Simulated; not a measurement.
Correlation energies from several functionals, in hartree. Species: P [Ne] 3s2 3p3; Sr [Kr] 5s2; Ra [Rn] 7s2. Calculated with a radial shooting solver on a logarithmic mesh with Libxc functionals: non-relativistic Kohn-Sham, PBE, spin-polarised, spherical densities, point nucleus. Every spin shell is full or empty, so the densities are truly spherical. Functionals are evaluated on that one density, not self-consistently.

| functional | P | Sr | Ra |
|---|---|---|---|
| PW92 | -1.1127 | -3.4411 | -9.1827 |
| Wigner | -0.68831 | -1.9973 | -4.7333 |
| Chachiyo | -1.0902 | -3.3924 | -9.0854 |
| PBEsol | -0.61603 | -2.1136 | -6.0715 |
| P86 | -0.59554 | -2.1122 | -6.1086 |
| PW91 | -0.57626 | -2.0057 | -5.8198 |
| OP (B88) | -0.54324 | -1.7662 | -4.6606 |
| TPSS | -0.53001 | -1.8531 | -5.4257 |
| r2SCAN | -0.52818 | -1.8716 | -5.4885 |

Time and hardware: 3 timed runs behind this took 0.12 to 0.29 s of wall time each, on one thread (processor not recorded).
